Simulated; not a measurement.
`OC(O)[O][GeH3]` + `BO` → `B[O][GeH3]` + `OC(O)O`  (ligand exchange at a Ge–O bond)

Gas-phase electronic energies from the program, PBE0-D4/def2-TZVP geometries. CBS: MP2 limit from def2 TZ/QZ plus the TZ coupled-cluster correction, frozen cores. This one scheme is used for every species. DFT in def2-TZVPP. B3LYP here is the variant with VWN-RPA as its local correlation; programs differ in this. For Ge outer-core shells are correlated without core-valence functions, which leaves a few kJ/mol of doubt a bond. Scalar relativity is left out up to krypton. Each species was taken in one conformer, which may not be the lowest.

`OC(O)[O][GeH3]`:

Cartesian coordinates in Å:
```
O 0.504 -1.323 -0.022
C -0.652 -0.636 -0.436
O -1.803 -1.340 -0.154
O -0.659 0.567 0.221
Ge 0.883 1.483 0.374
H 0.541 -2.160 -0.495
H -0.645 -0.509 -1.529
H -1.914 -1.321 0.804
H 0.394 2.894 0.724
H 1.746 0.895 1.495
H 1.606 1.450 -0.981
```

`BO`:

```xyz
5

B    -0.114    0.367    0.171
O    -0.091   -0.973    0.027
H    -0.800    0.804    1.048
H     0.531    1.073   -0.557
H     0.474   -1.272   -0.690
```

`B[O][GeH3]`:

```xyz
8

B     1.115    0.740    0.829
O     0.476    0.617   -0.344
Ge   -0.855   -0.534   -0.713
H     0.821    0.044    1.771
H     1.985    1.564    0.909
H    -0.355   -1.395   -1.878
H    -2.055    0.328   -1.122
H    -1.134   -1.363    0.548
```

`OC(O)O`:

Cartesian coordinates in Å:
```
O 0.244 -0.316 -1.336
C 0.112 0.280 -0.105
O 1.155 -0.116 0.714
O -1.067 -0.086 0.559
H 0.397 -1.256 -1.178
H 0.127 1.362 -0.297
H 0.843 -0.069 1.622
H -1.812 0.200 0.022
```

```csv
level,ΔE (kJ/mol),difference from CCSD(T)/CBS
PBE-D4,5.1,0.2
r2SCAN-D4,5.4,0.5
PBE0-D4,4.3,-0.6
B3LYP-D4,4.8,-0.1
ωB97X-V,5.2,0.3
ωB97M-V,5.5,0.6
B2PLYP,3.1,-1.8
PBE,2.9,-2.0
r2SCAN,4.7,-0.2
PBE0,2.2,-2.7
B3LYP,1.3,-3.6
HF/def2-TZVPP,-0.6,-5.5
MP2/def2-TZVPP,5.7,0.8
SCS-MP2/def2-TZVPP,4.4,-0.5
CCSD/def2-TZVPP,3.9,-1.0
CCSD(T)/def2-TZVPP,4.9,0.0
HF/def2-QZVPP,-1.2,-6.1
MP2/def2-QZVPP,5.5,0.6
SCS-MP2/def2-QZVPP,4.1,-0.8
HF/CBS(def2),-1.3,-6.2
MP2/CBS(def2),5.8,0.9
CCSD/CBS(def2),3.9,-1.0
CCSD(T)/CBS,4.9,0
```

Largest T1 diagnostic among the species: 0.014.

The D4 term adds +3.5 kJ/mol with B3LYP and +2.0 kJ/mol with PBE0; it sums over pairs of atoms, weighted by their polarisabilities, and B3LYP, whose exchange is more repulsive, gets the larger term. In def2-TZVPP, CCSD(T) changes the Hartree–Fock value by +5.4 kJ/mol (the triples alone add +1.0 kJ/mol) and MP2 changes it by +6.2 kJ/mol.

CCSD(T)/CBS has its own doubt, a few kJ/mol and more with outer-core shells, so smaller differences from it don't rank the levels.

Wall-clock times of runs on species here (5 to 11 atoms): PBE-D4/def2-TZVPP single point (4 runs), 0.75 to 3.1 s each on 2 to 4 threads; B3LYP-D4/def2-TZVPP single point (4 runs), 0.85 to 6.5 s each on 2 to 4 threads; B97M-V/def2-TZVPP single point (3 runs), 2.5 to 11 s each on 2 threads; MP2/def2-QZVPP single point (3 runs), 11 to 35 s each on 2 to 4 threads; CCSD(T)/def2-QZVPP single point, 37 s on 2 threads; PBE0-D4/def2-TZVP vibrational analysis (3 runs), 13 to 89 s each on 2 threads. They ran on Arm Neoverse V1 or Arm Neoverse V2 (where recorded). Some hosts were shared with other jobs. The program was a development build.
